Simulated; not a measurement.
CH₅AlOSi. Charge 0, multiplicity 1.

```xyz
9

C    -0.2545    0.7248   -0.6855
Al   -1.2992   -0.1274    0.7489
O     0.0727   -1.0925    1.1758
Si    1.0594   -0.4409   -0.0052
H    -0.5755    0.5328   -1.7116
H    -0.0464    1.7917   -0.5820
H    -2.7201   -0.1415    1.4300
H     2.2426    0.2364    0.5906
H     1.5210   -1.4835   -0.9610
```

(1) What are the harmonic wavenumbers in cm⁻¹ at PBE0-D4/def2-TZVP (finite differences of forces, unscaled)? (Estimate.)

(2) Is this a minimum?

(3) Give the ideal-gas thermochemistry at 298.15 K and 1 bar (rigid rotor, harmonic oscillator; point group Cs, symmetry number 1).

(4) And at 400, 500, 600, 800 and 1000 K?

Answers

(1) The calculation gave: 154, 395, 470, 471, 563, 575, 639, 710, 712, 770, 843, 866, 868, 908, 983, 1373, 1964, 2212, 2213, 3089, 3146.

(2) Yes, all 21 modes are real.

(3) Zero-point energy 143.1 kJ/mol; H(298) − E = 159.7 kJ/mol; entropy 304.5 J/(mol·K), of which translation 164.7, rotation 106.1, vibration 33.7; G(298) − E = 68.9 kJ/mol.

(4) 
| T (K) | H − E (kJ/mol) | S (J/mol/K) | G − E (kJ/mol) |
| --- | --- | --- | --- |
| 400 | 170.3 | 334.9 | 36.3 |
| 500 | 182.5 | 362.2 | 1.4 |
| 600 | 196.1 | 386.9 | -36.0 |
| 800 | 226.3 | 430.2 | -117.9 |
| 1000 | 259.2 | 466.9 | -207.7 |

Wall-clock times of runs on this molecule (9 atoms): PBE0-D4/def2-TZVP relaxation, 20 s; PBE0-D4/def2-TZVP vibrational analysis, 2 min. They ran on 2 threads of Arm Neoverse V2. The hosts were shared with other jobs. The program was a development build.
